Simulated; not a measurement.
Gas-phase electronic energies from the program, PBE0-D4/def2-TZVP geometries. CCSD(T)/CBS is the MP2 limit (def2-TZVPP, def2-QZVPP) plus CCSD(T) − MP2 in def2-TZVPP, frozen cores. This one scheme is used for every species. Functionals use def2-TZVPP. B3LYP here is the variant with VWN-RPA as its local correlation; programs differ in this. Each species was taken in one conformer, which may not be the lowest.

Reaction (substitution at a C–Si bond): `CC(=O)[SiH2][SiH3]` + `C#CN` → `C#CNC(C)=O` + `[SiH3][SiH3]`

(1) Is it downhill or uphill in electronic energy at CCSD(T)/CBS, and by how much? (Best estimate.)

(2) What do these levels give: PBE-D4, ωB97X-V, ωB97M-V, B2PLYP, B3LYP, MP2/def2-QZVPP? (Estimate.)

Largest T1 diagnostic among the species: 0.015.

## Answers

(1) The calculation gave: Downhill: ΔE = -9.6 kcal/mol.

(2) The calculation gave: PBE-D4 -10.1, ωB97X-V -11.2, ωB97M-V -10.3, B2PLYP -11.2, B3LYP -11.1, MP2/def2-QZVPP -10.8 kcal/mol.

In def2-TZVPP, CCSD(T) changes the Hartree–Fock value by +2.4 kcal/mol (the triples alone add +0.2 kcal/mol) and MP2 changes it by +1.6 kcal/mol. From PBE to PBE0 (25 % exact exchange), in def2-TZVPP and without D4, ΔE moves by −0.9 kcal/mol.

Wall-clock times of runs on species here (6 to 13 atoms): PBE-D4/def2-TZVPP single point (4 runs), 0.6 to 2.6 s each on 2 to 4 threads; CCSD(T)/def2-QZVPP single point, 2.9 min on 2 threads. They ran on Arm Neoverse V1 or Arm Neoverse V2 (where recorded). Some hosts were shared with other jobs. The program was a development build.
